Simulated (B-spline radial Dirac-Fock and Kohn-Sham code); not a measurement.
# Binding energies of Bk¹²⁺

System: the Bk¹²⁺ ion in the configuration [Xe] 4f14 5d10 5f3 6s2 6p2; nuclear rms radius 5.8153 fm (A = 247).

Level of theory: multi-electron Dirac-Fock with separately optimised hole states, Breit and Lamb-shift corrections added in first order; an atomic code on a B-spline grid. No correlation. Energies are counted from the vacuum level.

All terms are in eV, carry their sign (relaxation lowers the binding energy) and add up to the binding energy; ⟨r⟩ is the mean radius of the orbital in the initial state.

```
subshell  −ε (Koopmans)  relaxation    Gaunt  retardation  self-energy  vacuum polarisation  binding energy  ⟨r⟩ (bohr)
       K       132766.7     -104.28  -640.75        62.34      -424.87               115.01        131774.1       0.013
      L1        25679.1      -60.18   -80.25         6.38       -72.09                19.00         25492.0       0.052
      L2        24790.1      -66.46  -134.64        12.26        -8.28                 2.71         24595.7       0.042
      L3        19788.9      -59.21   -82.81        20.34        -6.69                -0.55         19660.0       0.053
      M1         6840.1      -32.07   -16.30         1.33       -16.94                 4.48          6780.6       0.136
      M2         6434.6      -33.83   -27.14         1.98        -2.39                 0.71          6374.0       0.127
      M3         5255.3      -29.88   -16.18         4.19        -1.80                -0.18          5211.4       0.147
      M4         4625.4      -33.78   -12.08         1.21         1.04                -0.20          4581.5       0.126
      M5         4395.3      -32.52    -8.52         1.32         0.47                -0.18          4355.9       0.132
      N1         1999.2      -12.91    -3.89         0.33        -4.59                 1.23          1979.3       0.293
      N2         1812.0      -13.15    -6.56         0.46        -0.55                 0.18          1792.4       0.291
      N3         1492.2      -11.18    -3.53         1.03        -0.40                -0.06          1478.0       0.327
      N4         1196.4      -11.57    -2.10         0.18         0.33                -0.07          1183.2       0.322
      N5         1138.3      -11.00    -1.24         0.21         0.19                -0.06          1126.4       0.333
      N6          748.1      -12.05    -0.04        -0.10         0.31                -0.05           736.2       0.318
      N7          732.5      -11.75     0.35        -0.09         0.25                -0.05           721.2       0.323
      O1          628.2       -3.59    -0.94         0.07        -1.19                 0.32           622.8       0.601
      O2          549.3       -3.46    -1.53         0.10        -0.10                 0.04           544.3       0.621
      O3          467.5       -2.71    -0.76         0.25        -0.07                -0.02           464.2       0.693
      O4          347.3       -2.33    -0.33         0.02         0.10                -0.02           344.7       0.750
      O5          334.4       -2.14    -0.14         0.03         0.07                -0.02           332.2       0.774
    O6,7          203.7       -1.28     0.13        -0.02         0.07                -0.01           202.6       0.944
      P1          241.3       -0.53    -0.26         0.02        -0.33                 0.09           240.3       1.187
    P2,3          200.4       -0.35    -0.28         0.06        -0.02                 0.00           199.9       1.384
```

For the deepest level, K (1s), the Breit terms make up -0.439 % of the binding energy, QED -0.235 % and orbital relaxation -0.079 %.

Spin-orbit splittings: 2p 4935.7 eV, 3p 1162.5 eV, 3d 225.6 eV, 4p 314.3 eV, 4d 56.72 eV, 4f 14.93 eV, 5p 80.06 eV, 5d 12.48 eV.

Going to the tabulated ground configuration of the next ion removes an electron from O6,7 (5f), computed at 202.6 eV. NIST lists 218 ± 11 eV as the ionisation energy of this species (theoretical), +15.40 eV from the computed value. Where a p, d or f shell is open in either ion the computed value averages over both j values and all terms, while the table refers to the lowest levels; that difference holds spin-orbit splitting (largest in heavy or highly charged ions), term energies where several electrons share open shells, and correlation, and it can reach 10 % or more.
